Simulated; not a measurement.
# Molecular dynamics of Cl4F2W

The input (input.yaml):

```yaml
crystal:
  periodic: [false, false, false]
  atoms:
    - { symbol: W, position_ang: [-0.049603, -0.049603, 0.0] }
    - { symbol: Cl, position_ang: [0.017218, 0.017218, 2.31308] }
    - { symbol: F, position_ang: [1.83046, -0.0084, 0.0] }
    - { symbol: F, position_ang: [-0.0084, 1.83046, 0.0] }
    - { symbol: Cl, position_ang: [-2.350974, 0.00408, 0.0] }
    - { symbol: Cl, position_ang: [0.00408, -2.350974, 0.0] }
    - { symbol: Cl, position_ang: [0.017218, 0.017218, -2.31308] }
basis:
  gaussian: { orbitals: def2-SVP }
hamiltonian:
  xc: pbe
md:
  timestep: 1.0
  n_steps: 250
  ensemble: nvt_langevin
  temperature: 700.0
  initial_velocities: maxwell_boltzmann
  seed: 567962
  friction: 0.005
```

Launched with:

```bash
$ dft run input.yaml --threads 4 --pin off --max-ram 5120MiB --backend cpu --events-out ev --progress --plain --runs-dir out
```

It starts from a relaxed structure.

Output, in part (one step line in 5, the closing report, with atoms numbered from 0):

```
md step     0: t =     0.00 fs  T =   600.0 K  F+E_penalty+E_count = -57313.19751954 eV  E_kin = 0.542892 eV  (34 SCF iters)
md step     5: t =     5.00 fs  T =   649.4 K  F+E_penalty+E_count = -57313.15641583 eV  E_kin = 0.587606 eV  (34 SCF iters)
md step    10: t =    10.00 fs  T =   631.5 K  F+E_penalty+E_count = -57313.06348174 eV  E_kin = 0.571429 eV  (34 SCF iters)
md step    15: t =    15.00 fs  T =   485.0 K  F+E_penalty+E_count = -57312.98341038 eV  E_kin = 0.438805 eV  (34 SCF iters)
md step    20: t =    20.00 fs  T =   451.5 K  F+E_penalty+E_count = -57312.95339737 eV  E_kin = 0.408547 eV  (35 SCF iters)
md step    25: t =    25.00 fs  T =   461.2 K  F+E_penalty+E_count = -57312.92798318 eV  E_kin = 0.417293 eV  (34 SCF iters)
md step    30: t =    30.00 fs  T =   428.4 K  F+E_penalty+E_count = -57312.89453059 eV  E_kin = 0.387632 eV  (34 SCF iters)
md step    35: t =    35.00 fs  T =   450.7 K  F+E_penalty+E_count = -57312.88690879 eV  E_kin = 0.407767 eV  (34 SCF iters)
md step    40: t =    40.00 fs  T =   517.3 K  F+E_penalty+E_count = -57312.92544533 eV  E_kin = 0.468035 eV  (34 SCF iters)
md step    45: t =    45.00 fs  T =   535.0 K  F+E_penalty+E_count = -57312.97465256 eV  E_kin = 0.484099 eV  (34 SCF iters)
md step    50: t =    50.00 fs  T =   558.3 K  F+E_penalty+E_count = -57312.98861590 eV  E_kin = 0.505137 eV  (34 SCF iters)
md step    55: t =    55.00 fs  T =   638.7 K  F+E_penalty+E_count = -57312.98302261 eV  E_kin = 0.577912 eV  (35 SCF iters)
md step    60: t =    60.00 fs  T =   699.8 K  F+E_penalty+E_count = -57312.96490798 eV  E_kin = 0.633178 eV  (35 SCF iters)
md step    65: t =    65.00 fs  T =   697.0 K  F+E_penalty+E_count = -57312.93918269 eV  E_kin = 0.630617 eV  (34 SCF iters)
md step    70: t =    70.00 fs  T =   703.7 K  F+E_penalty+E_count = -57312.90835475 eV  E_kin = 0.636733 eV  (34 SCF iters)
md step    75: t =    75.00 fs  T =   621.8 K  F+E_penalty+E_count = -57312.88854034 eV  E_kin = 0.562647 eV  (34 SCF iters)
md step    80: t =    80.00 fs  T =   555.8 K  F+E_penalty+E_count = -57312.90664236 eV  E_kin = 0.502919 eV  (34 SCF iters)
md step    85: t =    85.00 fs  T =   541.7 K  F+E_penalty+E_count = -57312.96604870 eV  E_kin = 0.490170 eV  (34 SCF iters)
md step    90: t =    90.00 fs  T =   629.9 K  F+E_penalty+E_count = -57313.01721809 eV  E_kin = 0.569908 eV  (34 SCF iters)
md step    95: t =    95.00 fs  T =   566.3 K  F+E_penalty+E_count = -57313.01159465 eV  E_kin = 0.512434 eV  (34 SCF iters)
md step   100: t =   100.00 fs  T =   651.3 K  F+E_penalty+E_count = -57312.99755381 eV  E_kin = 0.589283 eV  (34 SCF iters)
md step   105: t =   105.00 fs  T =   743.4 K  F+E_penalty+E_count = -57313.00900821 eV  E_kin = 0.672598 eV  (35 SCF iters)
md step   110: t =   110.00 fs  T =   675.2 K  F+E_penalty+E_count = -57313.00115781 eV  E_kin = 0.610943 eV  (34 SCF iters)
md step   115: t =   115.00 fs  T =   564.1 K  F+E_penalty+E_count = -57312.94884707 eV  E_kin = 0.510382 eV  (34 SCF iters)
md step   120: t =   120.00 fs  T =   390.5 K  F+E_penalty+E_count = -57312.88516002 eV  E_kin = 0.353351 eV  (34 SCF iters)
md step   125: t =   125.00 fs  T =   330.4 K  F+E_penalty+E_count = -57312.83862974 eV  E_kin = 0.298963 eV  (34 SCF iters)
md step   130: t =   130.00 fs  T =   383.1 K  F+E_penalty+E_count = -57312.84832099 eV  E_kin = 0.346633 eV  (34 SCF iters)
md step   135: t =   135.00 fs  T =   415.0 K  F+E_penalty+E_count = -57312.92240978 eV  E_kin = 0.375456 eV  (34 SCF iters)
md step   140: t =   140.00 fs  T =   524.6 K  F+E_penalty+E_count = -57312.98292221 eV  E_kin = 0.474696 eV  (33 SCF iters)
md step   145: t =   145.00 fs  T =   461.8 K  F+E_penalty+E_count = -57312.96857050 eV  E_kin = 0.417843 eV  (34 SCF iters)
md step   150: t =   150.00 fs  T =   477.9 K  F+E_penalty+E_count = -57312.97736698 eV  E_kin = 0.432387 eV  (34 SCF iters)
md step   155: t =   155.00 fs  T =   595.5 K  F+E_penalty+E_count = -57313.01217612 eV  E_kin = 0.538808 eV  (34 SCF iters)
md step   160: t =   160.00 fs  T =   617.2 K  F+E_penalty+E_count = -57312.97257718 eV  E_kin = 0.558418 eV  (34 SCF iters)
md step   165: t =   165.00 fs  T =   457.2 K  F+E_penalty+E_count = -57312.88619571 eV  E_kin = 0.413710 eV  (35 SCF iters)
md step   170: t =   170.00 fs  T =   414.2 K  F+E_penalty+E_count = -57312.80459903 eV  E_kin = 0.374798 eV  (34 SCF iters)
md step   175: t =   175.00 fs  T =   410.7 K  F+E_penalty+E_count = -57312.75386221 eV  E_kin = 0.371622 eV  (35 SCF iters)
md step   180: t =   180.00 fs  T =   492.4 K  F+E_penalty+E_count = -57312.73510599 eV  E_kin = 0.445537 eV  (34 SCF iters)
md step   185: t =   185.00 fs  T =   525.2 K  F+E_penalty+E_count = -57312.74269358 eV  E_kin = 0.475256 eV  (33 SCF iters)
md step   190: t =   190.00 fs  T =   684.9 K  F+E_penalty+E_count = -57312.76994433 eV  E_kin = 0.619700 eV  (34 SCF iters)
md step   195: t =   195.00 fs  T =   728.6 K  F+E_penalty+E_count = -57312.74776284 eV  E_kin = 0.659225 eV  (33 SCF iters)
md step   200: t =   200.00 fs  T =   661.8 K  F+E_penalty+E_count = -57312.71206126 eV  E_kin = 0.598769 eV  (34 SCF iters)
md step   205: t =   205.00 fs  T =   769.9 K  F+E_penalty+E_count = -57312.73898398 eV  E_kin = 0.696666 eV  (34 SCF iters)
md step   210: t =   210.00 fs  T =   850.3 K  F+E_penalty+E_count = -57312.80356339 eV  E_kin = 0.769371 eV  (34 SCF iters)
md step   215: t =   215.00 fs  T =   768.7 K  F+E_penalty+E_count = -57312.81470654 eV  E_kin = 0.695521 eV  (34 SCF iters)
md step   220: t =   220.00 fs  T =   717.7 K  F+E_penalty+E_count = -57312.77998678 eV  E_kin = 0.649403 eV  (34 SCF iters)
md step   225: t =   225.00 fs  T =   681.8 K  F+E_penalty+E_count = -57312.76074652 eV  E_kin = 0.616933 eV  (34 SCF iters)
md step   230: t =   230.00 fs  T =   641.9 K  F+E_penalty+E_count = -57312.75101516 eV  E_kin = 0.580786 eV  (37 SCF iters)
md step   235: t =   235.00 fs  T =   606.1 K  F+E_penalty+E_count = -57312.80287742 eV  E_kin = 0.548440 eV  (34 SCF iters)
md step   240: t =   240.00 fs  T =   624.7 K  F+E_penalty+E_count = -57312.87163106 eV  E_kin = 0.565197 eV  (34 SCF iters)
md step   245: t =   245.00 fs  T =   488.1 K  F+E_penalty+E_count = -57312.89115256 eV  E_kin = 0.441677 eV  (34 SCF iters)
md step   250: t =   250.00 fs  T =   556.1 K  F+E_penalty+E_count = -57312.85196517 eV  E_kin = 0.503190 eV  (36 SCF iters)
Total energy: -57312.85203538 eV, -2106.2084642537 hartree
Atom 0 at    -0.293885     0.142291     0.020036 Å, force     2.016743    -1.570683    -0.296056 eV/Å
Atom 1 at     0.307516     0.198692     2.330214 Å, force    -0.405947    -0.022758    -0.587687 eV/Å
Atom 2 at     1.398848     0.848080    -0.409231 Å, force     0.012392     0.183929    -0.138136 eV/Å
Atom 3 at    -0.793407     1.855149     0.339507 Å, force    -1.036507     1.843591     0.156190 eV/Å
Atom 4 at    -2.163228    -1.064896     0.314095 Å, force    -1.001367    -0.019032     0.294597 eV/Å
Atom 5 at     0.835106    -1.847287    -0.084869 Å, force     0.306165    -0.487416    -0.219039 eV/Å
Atom 6 at    -0.786087     0.292032    -2.296024 Å, force     0.108521     0.072370     0.790131 eV/Å
Dipole moment:    -0.278869    -0.130519    -0.020135 e Å
```

The run went to its last step. The mean temperature of the second half is 17 % below the set value. A run of 0.25 ps of so small a system gives no equilibrium averages.

The same pairs are bonded in the first frame and the last. Pairs count as bonded within 1.25 times the sum of covalent radii (0.12 Å more for H–H).

Last frame:

```xyz
7
Properties=species:S:1:pos:R:3
W -0.294 0.142 0.020
Cl 0.307 0.199 2.330
F 1.399 0.848 -0.409
F -0.793 1.855 0.340
Cl -2.163 -1.065 0.314
Cl 0.835 -1.847 -0.085
Cl -0.786 0.292 -2.296
```

Time of the run: 8.6 min on 4 threads of Intel(R) Xeon(R) Platinum 8259CL CPU @ 2.50GHz (Skylake/Cascade Lake), with other jobs on the host, peak memory 0.27 GiB.
